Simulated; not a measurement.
Sg VII, 100 electrons, occupied as [Rn] 5f14.

All-electron calculation, non-relativistic Kohn-Sham, LDA (Slater exchange, Perdew-Wang correlation), spin-unpolarised, spherical densities, point nucleus; relativity is left out, which matters for an element this heavy. Program: a radial shooting solver on a logarithmic mesh with Libxc functionals.

Energy parts (eV):
| part | energy |
|---|---|
| total | -977184.81 |
| kinetic | 976957.31 |
| electron-nucleus | -2311648.36 |
| Hartree | 372077.68 |
| exchange-correlation | -14571.43 |

Orbitals (lengths in bohr, moments of r in powers of bohr; <r^-3> diverges for s and p1/2; r(90%) holds 90 % of the orbital's charge):
orbital  occ.  eigenvalue (eV)  <r^-3>      <r^2>  r(90%)
1s          2        -134815.5       -  0.0002715  0.0253
2s          2        -24123.69       -   0.004123  0.0908
2p          6        -23457.81   43770   0.003015  0.0804
3s          2        -6419.858       -    0.02432   0.212
3p          6        -6082.455   10210    0.02202   0.205
3d         10        -5449.782    1889    0.01644   0.183
4s          2        -1794.129       -     0.1041   0.432
4p          6        -1630.374    2825     0.1029   0.432
4d         10        -1322.334   489.2    0.09867   0.430
4f         14        -889.0750   135.9    0.08573   0.414
5s          2        -461.8900       -     0.4077   0.849
5p          6        -392.5429   761.8     0.4334   0.880
5d         10        -267.6153   115.3     0.5026   0.962
5f         14        -112.9874   21.70     0.7635    1.23
6s          2        -122.9079       -      1.859    1.82
6p          6        -101.2089   138.7      2.188    1.98

The highest occupied level is 6p at -101.21 eV. Virial ratio -V/T = 2.00023.

Cost: the calculation behind this took 0.12 s on one thread (processor not recorded).
